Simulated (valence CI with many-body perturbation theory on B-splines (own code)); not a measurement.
**Sg²⁺: E2, M1 decay**

Computed by relativistic CI+MBPT: four valence electrons over a frozen Dirac-Fock core [Rn] 5f14, a basis of 9 s, 9 p, 10 d, 8 f, 5 g, 3 h, 1 i functions for each j, with the one-electron correlation potential Σ1, the two-electron term Σ2, the three-electron term Σ3, Breit, model QED; selected CI, second order for the rest, scaled by the run's own slope (own B-spline code, finite nucleus).

No measured spectrum was set against this ion. As an estimate, terms of the open shell hold to 2 to 4 % of their energy, and close levels can change places; different configurations can be misplaced against each other by 1,000 to 8,000 cm⁻¹. Core correlation moves these levels by up to 13000 cm⁻¹, and in measured spectra 5 to 20 % of such shifts remained as error; rates that hang on mixing are uncertain with them. Among the levels kept, up to 310 cm⁻¹ of a level comes from second order outside the variational space, and about a tenth of that is noise between levels of different J, which matters for small intervals.

Lines 1 to 50 of 114 in falling wavelength, among levels below 49880 cm⁻¹, chosen from the decays that carry over 1 % of a level's rate. Wavelengths and rates use the calculated energies, so an error of 2000 cm⁻¹ moves a line at 24470 Å by 49 % and its rate by three times that or more. Electric multipoles are in the length gauge, E1 and E2 with the static RPA response of the core. S is in atomic units (e²a₀⁴ for E2 and M2, e²a₀⁶ for E3), for M1 in squared Bohr magnetons. Weak lines are less certain than strong ones. Lines between different terms over intervals too small for the method are left out, as are lines whose strength nearly cancels. Intervals below about 2000 cm⁻¹, as at the head of this list, are uncertain by tens of per cent.

Names give the largest LS component (configuration and term), which can be under half, so a name can repeat, a term be missing and a line seem to break the LS rules; names also repeat where a configuration has a term twice. Letters in brackets count levels of one name in rising energy.

| λ vac (Å) | Upper | Lower | Type | A (s⁻¹) | S (a.u.) |
| --- | --- | --- | --- | --- | --- |
| 53530 | 6d3.7s 5F_2 [a] | 6d3.7s 5F_1 | M1 | 1.97e-01 | 5.60e+00 |
| 53270 | 6d4 5D_3 | 6d4 5D_2 [b] | M1 | 1.33e-01 | 5.23e+00 |
| 33960 | 6d3.7s 3G_4 | 6d3.7s 3G_3 | M1 | 2.66e-01 | 3.48e+00 |
| 32330 | 6d3.7s 5F_5 | 6d3.7s 5F_4 | M1 | 7.19e-01 | 9.91e+00 |
| 25950 | 6d4 5D_3 | 6d4 5D_2 [a] | M1 | 6.56e-01 | 2.98e+00 |
| 24470 | 6d3.7s 3P_1 | 6d2.7s2 3F_2 | M1 | 1.12e-01 | 1.83e-01 |
| 24220 | 6d3.7s 5F_4 | 6d3.7s 5F_3 | M1 | 3.05e+00 | 1.45e+01 |
| 23310 | 6d2.7s2 3F_4 [a] | 6d2.7s2 3F_3 | M1 | 8.14e-01 | 3.44e+00 |
| 22740 | 6d3.7s 3P_0 [a] | 6d4 5D_1 | M1 | 1.47e+00 | 6.39e-01 |
| 22720 | 6d2.7s2 3F_3 | 6d3.7s 5F_2 [b] | M1 | 2.51e-01 | 7.66e-01 |
| 22680 | 6d3.7s 5F_3 | 6d2.7s2 3F_2 | M1 | 1.25e+00 | 3.77e+00 |
| 22360 | 6d4 5D_2 [a] | 6d3.7s 5P_2 [a] | M1 | 7.38e-01 | 1.53e+00 |
| 20490 | 6d3.7s 5F_2 [b] | 6d2.7s2 3F_2 | M1 | 1.86e-01 | 2.96e-01 |
| 19920 | 6d4 5D_3 | 6d3.7s 3G_3 | M1 | 2.85e-01 | 5.85e-01 |
| 19870 | 6d2.7s2 3F_4 [a] | 6d3.7s 5F_4 | M1 | 6.83e-02 | 1.79e-01 |
| 19430 | 6d3.7s 3H_4 [a] | 6d3.7s 5F_5 | M1 | 3.89e-01 | 9.53e-01 |
| 18390 | 6d4 5D_1 | 6d4 5D_0 | M1 | 2.51e+00 | 1.73e+00 |
| 17690 | 6d4 5D_2 [b] | 6d3.7s 5P_1 | M1 | 5.50e-01 | 5.65e-01 |
| 17460 | 6d3.7s 3P_1 | 6d4 3P_0 | M1 | 2.85e+00 | 1.69e+00 |
| 15510 | 6d4 5D_2 [b] | 6d3.7s 5P_2 [a] | M1 | 1.18e+00 | 8.13e-01 |
| 15340 | 6d3.7s 5P_3 | 6d3.7s 5P_2 [a] | M1 | 1.14e+00 | 1.07e+00 |
| 15320 | 6d3.7s 5F_3 | 6d3.7s 5F_2 [a] | M1 | 9.01e+00 | 8.41e+00 |
| 14410 | 6d3.7s 3D_1 [a] | 6d4 5D_0 | M1 | 7.51e-01 | 2.50e-01 |
| 14290 | 6d3.7s 5F_2 [b] | 6d3.7s 5F_2 [a] | M1 | 2.19e+00 | 1.19e+00 |
| 14270 | 6d4 5D_3 | 6d2.7s2 3F_4 [a] | M1 | 2.09e-01 | 1.58e-01 |
| 14240 | 6d3.7s 3G_3 | 6d3.7s 5F_4 | M1 | 9.33e-01 | 7.00e-01 |
| 13570 | 6d3.7s 5P_2 [a] | 6d3.7s 5F_2 [b] | M1 | 4.91e+00 | 2.27e+00 |
| 13440 | 6d4 5D_2 [a] | 6d2.7s2 3F_3 | M1 | 2.30e-01 | 1.03e-01 |
| 13340 | 6d3.7s 3H_4 [a] | 6d2.7s2 3F_3 | M1 | 1.32e+00 | 1.05e+00 |
| 12390 | 6d3.7s 3P_1 | 6d3.7s 5F_1 | M1 | 2.95e+00 | 6.24e-01 |
| 12250 | 6d3.7s 5P_2 [a] | 6d3.7s 3P_1 | M1 | 1.00e+00 | 3.42e-01 |
| 12240 | 6d3.7s 5P_1 | 6d3.7s 5F_2 [b] | M1 | 9.08e-01 | 1.85e-01 |
| 12140 | 6d3.7s 3H_4 [a] | 6d3.7s 5F_4 | M1 | 3.01e-01 | 1.80e-01 |
| 12030 | 6d3.7s 3P_0 [a] | 6d3.7s 5P_1 | M1 | 4.55e+00 | 2.94e-01 |
| 12010 | 6d4 5D_3 | 6d3.7s 5P_2 [a] | M1 | 3.16e-01 | 1.42e-01 |
| 11280 | 6d3.7s 5F_2 [b] | 6d3.7s 5F_1 | M1 | 5.14e+00 | 1.37e+00 |
| 11160 | 6d3.7s 5P_1 | 6d3.7s 3P_1 | M1 | 1.55e+00 | 2.40e-01 |
| 10910 | 6d2.7s2 3F_4 [a] | 6d3.7s 5F_3 | M1 | 1.03e+00 | 4.46e-01 |
| 10850 | 6d3.7s 3G_4 | 6d2.7s2 3F_3 | M1 | 8.47e-01 | 3.61e-01 |
| 10770 | 6d2.7s2 3F_3 | 6d2.7s2 3F_2 | M1 | 1.41e+01 | 4.59e+00 |
| 10540 | 6d3.7s 5P_3 | 6d2.7s2 3F_3 | M1 | 3.03e-01 | 9.21e-02 |
| 10040 | 6d3.7s 3G_4 | 6d3.7s 5F_4 | M1 | 5.47e+00 | 1.84e+00 |
| 9773 | 6d3.7s 5P_3 | 6d3.7s 5F_4 | M1 | 5.06e-01 | 1.23e-01 |
| 8970 | 6d3.7s 3G_3 | 6d3.7s 5F_3 | M1 | 9.44e-01 | 1.77e-01 |
| 8853 | 6d4 5D_3 | 6d2.7s2 3F_3 | M1 | 1.44e+00 | 2.59e-01 |
| 8772 | 6d2.7s2 3F_3 | 6d3.7s 5F_2 [a] | M1 | 1.31e+00 | 2.30e-01 |
| 8677 | 6d4 5D_0 | 6d2.7s2 3F_2 | E2 | 2.37e-01 | 1.04e+01 |
| 8444 | 6d4 5D_2 [a] | 6d3.7s 5F_2 [b] | M1 | 2.96e-01 | 3.30e-02 |
| 8306 | 6d4 5D_3 | 6d3.7s 5F_4 | M1 | 6.23e-01 | 9.26e-02 |
| 8163 | 6d3.7s 5P_2 [a] | 6d2.7s2 3F_2 | M1 | 1.38e+00 | 1.40e-01 |

The run behind this took 8.1 min of wall time on one thread of Intel Xeon at 2.3 GHz. The host was shared with other jobs.
